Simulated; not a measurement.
Pm3+, configuration [Xe] 4f4.

Calculated with a radial shooting solver on a logarithmic mesh with Libxc functionals: Dirac Kohn-Sham, RPBE, spin-unpolarised, spherical densities, finite nucleus; open shells are shared between the two j in proportion to 2j + 1; Fermi nuclear charge, rms radius 4.962 fm.

Energy parts (eV):
| part | energy |
|---|---|
| total | -272806.77 |
| kinetic | 294970.78 |
| electron-nucleus | -665688.82 |
| Hartree | 104145.79 |
| exchange-correlation | -6234.52 |

Orbitals (lengths in bohr, moments of r in powers of bohr; <r^-3> diverges for s and p1/2):
orbital     occ.  eigenvalue (eV)  <r^-3>      <r^4>   <1/r>  small-component weight
1s1/2          2        -45006.90       -  1.417e-06   67.43                5.13e-02
2s1/2          2        -7340.433       -  0.0002288   15.99                1.12e-02
2p1/2          2        -6952.409       -  0.0001428   15.97                1.13e-02
2p3/2          4        -6392.288    8408  0.0001825   14.29                1.05e-02
3s1/2          2        -1625.723       -   0.009083   5.804                3.51e-03
3p1/2          2        -1459.438       -   0.008353   5.718                3.45e-03
3p3/2          4        -1346.805    1742    0.01005   5.297                3.24e-03
3d3/2          4        -1058.020   289.2   0.007465   5.168                3.12e-03
3d5/2          6        -1033.618   260.2   0.007906   5.062                3.06e-03
4s1/2          2        -348.2215       -     0.2275   2.418                1.10e-03
4p1/2          2        -284.8859       -     0.2625   2.313                1.03e-03
4p3/2          4        -260.2077   382.8     0.3145   2.173                9.58e-04
4d3/2          4        -155.9972   53.47     0.4651   1.956                8.03e-04
4d5/2          6        -151.5873   47.55     0.4929   1.921                7.85e-04
4f5/2    1.71429         -31.8605   6.261      3.143   1.397                4.46e-04
4f7/2    2.28571         -31.3311   6.069      3.295   1.383                4.39e-04
5s1/2          2         -69.1410       -      7.163  0.9460                2.44e-04
5p1/2          2         -51.5247       -      11.30  0.8434                1.98e-04
5p3/2          4         -47.8856   56.11      13.70  0.7965                1.81e-04

The highest occupied level is 4f7/2 at -31.331 eV. For comparison, the ionisation energy in NIST's Atomic Spectra Database is 41.2 eV (semi-empirical). In exact Kohn-Sham theory the highest level is minus the ionisation energy, but local and semilocal functionals leave it too shallow, through self-interaction and a potential that decays too fast; potentials with the right tail come closer. Summed over all electrons, <r^2> = 36.80 bohr^2, which gives a Langevin (diamagnetic) susceptibility term of -29.1 x 10^-6 cm^3/mol. The electron density at the nucleus is 4.93e+05 e/bohr^3. The density falls to 0.001 e/bohr^3 at r = 3.36 bohr.

Beside tabulated values, note that spin-unpolarised runs miss the spin-polarisation part of the exchange energy of open shells.

Time and hardware: the run behind this took 0.13 s of wall time on one thread (processor not recorded).
